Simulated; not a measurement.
Values are calculated unless marked as measured or tabulated.
Coulomb parameter of the 5f shell of the plutonium ion Pu3+ in the model configuration [Rn] 5f4 7s1, as a second difference U = [E(n + 0.5) + E(n - 0.5) - 2 E(n)] / (0.5)^2 with all orbitals relaxed. "Bare": the charge of the atom changes with n. "Screened": the 7s shell takes up the change at fixed total charge, which measures U(5f,5f) + U(7s,7s) - 2 U(5f,7s). Level of theory: scalar-relativistic Kohn-Sham, r2SCAN, spin-unpolarised, spherical densities, finite nucleus; meta-GGA in the generalised Kohn-Sham scheme; Fermi nuclear charge, rms radius 5.8948 fm (a radial shooting solver on a logarithmic mesh with Libxc functionals).

| case | configuration | E - E(n) (eV) |
|---|---|---|
| start | [Rn] 5f4 7s1 | 0.000 |
| bare +0.5 | [Rn] 5f4.5 7s1 | -15.185 |
| bare -0.5 | [Rn] 5f3.5 7s1 | 18.852 |
| screened +0.5 | [Rn] 5f4.5 7s0.5 | -4.523 |
| screened -0.5 | [Rn] 5f3.5 7s1.5 | 5.448 |

U(bare) = 14.668 eV, U(screened by 7s) = 3.700 eV, against the Slater integral F0(5f,5f) = 19.999 eV with frozen orbitals.

Timing: 5 timed runs behind this took 0.12 to 0.13 s of wall time each (median 0.13 s), on one thread (processor not recorded).
